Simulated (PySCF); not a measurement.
Run record: EPR job, `C=C1C=CC(C=[N])=C1` [radical].

Method: UKS B3LYP, pcH-1 on C H N, non-relativistic, mean-field spin-orbit, GIAO (PySCF 2.14.0). Geometry: GFN2-xTB. The command runs a driver script over a list of jobs; the input below is this job's line of settings and its coordinates in Å.

Command:
```bash
OMP_NUM_THREADS=1 python probes_run.py task.json out
```

Input:
```
{"job": {"kind": "epr", "basis": "pcH-1"}, "charge": 0, "multiplicity": 2}
C      2.447129    -0.307528    -0.412768
C      1.179069    -0.038331    -0.089178
C      0.705211     0.924459     0.906866
C     -0.635215     0.892187     0.928739
C     -1.093110    -0.093875    -0.052252
C     -2.497308    -0.402427    -0.307620
N     -3.486761     0.088894     0.226968
C     -0.016974    -0.647727    -0.658257
H      3.268077     0.198308     0.067529
H      2.697490    -1.038339    -1.163987
H      1.357232     1.536375     1.500785
H     -1.307347     1.466035     1.538449
H     -2.612248    -1.177327    -1.083913
H     -0.005922    -1.401178    -1.423527
```

Question: Estimate the output.

Answer: 
```
UKS, coarse grid
  cycle   1  E = -324.96133954  |g| = 2.88e-01
  cycle   2  E = -324.94373747  |g| = 3.64e-01
  cycle   3  E = -325.00578264  |g| = 1.00e-01
  cycle   4  E = -325.00962574  |g| = 4.23e-02
  cycle   5  E = -325.01047782  |g| = 1.70e-02
  cycle   6  E = -325.01064516  |g| = 6.43e-03
  cycle   7  E = -325.01068328  |g| = 3.10e-03
  cycle   8  E = -325.01069748  |g| = 1.84e-03
  cycle   9  E = -325.01070574  |g| = 1.66e-03
  cycle  10  E = -325.01070912  |g| = 6.89e-04
UKS, final grid
  cycle   1  E = -325.01067268  |g| = 1.03e-03
  cycle   2  E = -325.01067139  |g| = 2.16e-03
  cycle   3  E = -325.01067382  |g| = 2.64e-04
  cycle   4  E = -325.01067407  |g| = 2.41e-04
  cycle   5  E = -325.01067436  |g| = 1.74e-04
  cycle   6  E = -325.01067440  |g| = 3.54e-05
  cycle   7  E = -325.01067440  |g| = 1.50e-05
E = -325.01067440 Eh   <S^2> = 0.7638 (exact 0.7500)
g shifts (ppm)      1          2          3
  rmc          -213       -213       -213
  gc             50         -1         -9
  oz_so        -540        130       2911
  total        -704        -84       2689
hyperfine (MHz)  atom isotope    a_iso     a_fc   dipolar eigenvalues
    0   13C      -0.74      -0.74     -3.96      1.65      2.31
    1   13C       6.64       6.64     -1.07     -0.07      1.15
    2   13C       1.03       1.03     -1.24     -0.42      1.66
    3   13C      -4.62      -4.62     -2.10      0.63      1.47
    4   13C     110.26     110.26    -11.24     -2.77     14.01
    5   13C     -66.08     -66.08    -17.79      0.18     17.61
    6   14N      22.92      22.92    -47.58    -34.97     82.55
    7   13C      -4.80      -4.80    -10.13      3.40      6.73
    8    1H       1.99       1.99     -0.81     -0.35      1.16
    9    1H       1.42       1.42     -0.94     -0.32      1.26
   10    1H       0.66       0.66     -0.99     -0.62      1.61
   11    1H       0.31       0.31     -4.15     -2.94      7.10
   12    1H     261.33     261.33     -6.09     -3.23      9.32
   13    1H       2.97       2.97     -2.39     -1.95      4.34
```

rmc, gc and oz_so are the mass-correction, gauge-correction and orbital-Zeeman/spin–orbit parts of the g shift along its three principal axes; a_iso is the isotropic hyperfine coupling and a_fc its Fermi-contact part. Atoms in this output count from 0.

Question: Get g_iso from the total shifts.

Answer: Their mean is 634 ppm; added to g_e = 2.002319 it gives 2.00295.

Main results: ⟨S²⟩ 0.764; g_iso 2.0030.

Isolated species at its GFN2-xTB geometry (one conformer only).

Question: How long does this job take on an Arm Neoverse V2 with one thread, shared host? And the peak memory of the process?

Answer: About 65 s (density and orbital grids were written too), with 0.96 GiB resident at the peak, the Python interpreter and its libraries included.
Labels such as C1 count atoms from 1, the log's own numbers from 0.
